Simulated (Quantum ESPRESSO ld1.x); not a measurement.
Am XCIV, 2 electrons, occupied as [He]. All-electron calculation, scalar-relativistic Kohn-Sham, LDA (Slater exchange, VWN5 correlation), spin-polarised, spherical densities, point nucleus. Program: ld1.x of Quantum ESPRESSO 7.5.

Normalised radial functions P(r) = r R(r), r in bohr:

```
   r/bohr * 1s (the largest magnitude, 7.7, reaches the edge; | marks zero)
 0.000699 |                  *
0.0008402 |                    *
  0.00101 |                       *
 0.001214 |                          *
 0.001459 |                             *
 0.001754 |                                *
 0.002125 |                                    *
 0.002555 |                                       *
 0.003071 |                                           *
 0.003691 |                                              *
 0.004437 |                                                 *
 0.005333 |                                                    *
  0.00641 |                                                     *
 0.007767 |                                                      *
 0.009336 |                                                     *
  0.01122 |                                                   *
  0.01349 |                                               *
  0.01621 |                                         *
  0.01949 |                                  *
  0.02343 |                           *
  0.02839 |                   *
  0.03412 |            *
  0.04101 |       *
   0.0493 |   *
  0.05926 | *
  0.07123 |*
  0.08562 *
   0.1037 *
   0.1247 *
   0.1499 *
   0.1802 *
```

1s: eigenvalue -139847 eV, 0 radial nodes, <r> = 0.0129 bohr, 90 % of the charge inside 0.0240 bohr.

Timing: the calculation behind this took 0.84 s of wall time on one thread (processor not recorded).
